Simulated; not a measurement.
Input (B2PLYP/def2-TZVPD):

Input:
```yaml
crystal:
  periodic: [false, false, false]
  atoms:
    - {symbol: Si, position_ang: [-1.43846753, -0.24763310, 0.54742865]}
    - {symbol: Ge, position_ang: [0.73492862, 0.11446010, -0.32684864]}
    - {symbol: H, position_ang: [-1.96090942, -0.03616755, 1.92507539]}
    - {symbol: H, position_ang: [-2.57244740, -0.76158709, -0.26764062]}
    - {symbol: H, position_ang: [1.15418640, 0.60189491, 1.13772066]}
basis:
  gaussian:
    orbitals: def2-TZVPD
hamiltonian:
  xc: {name: B2PLYP}
magnetization: {spin_polarized: true, initial_magnetization: 1}
correlation: {electrons: outside_noble_gas}
```

End of the output:

```
integrals: 0.12 GiB planned
837 factors; integrals over basis functions are off by at most 1.1e-3 eV
mean field: 0.74 GiB planned
mean field evaluation 1: about -64425.8366 eV, gradient 7.6e0 eV
mean field evaluation 2: about -64425.8527 eV, gradient 7.6e0 eV
mean field evaluation 4: about -64426.2281 eV, gradient 1.6e0 eV
mean field evaluation 8: about -64426.2411 eV, gradient 1.5e-1 eV
mean field evaluation 16: about -64426.2422 eV, gradient 2.6e-4 eV
mean field evaluation 32: about -64426.2422 eV, gradient 6.9e-6 eV
mean field -64426.24222556 eV, -2367.6207321140 hartree, gradient 6.9e-6 eV, S^2 0.757505; 2 other end points of the search recorded, 0 dependent functions left out
19 core orbitals not correlated
reference -64426.24236991 eV, -2367.6207374186 hartree; 6, 5 occupied and 99, 100 virtual orbitals, 837 factors
second order -6.88084762 eV of doubles, -0.00000000 eV of singles
Total energy: -64428.10019877 eV, -2367.6890113698 hartree
```
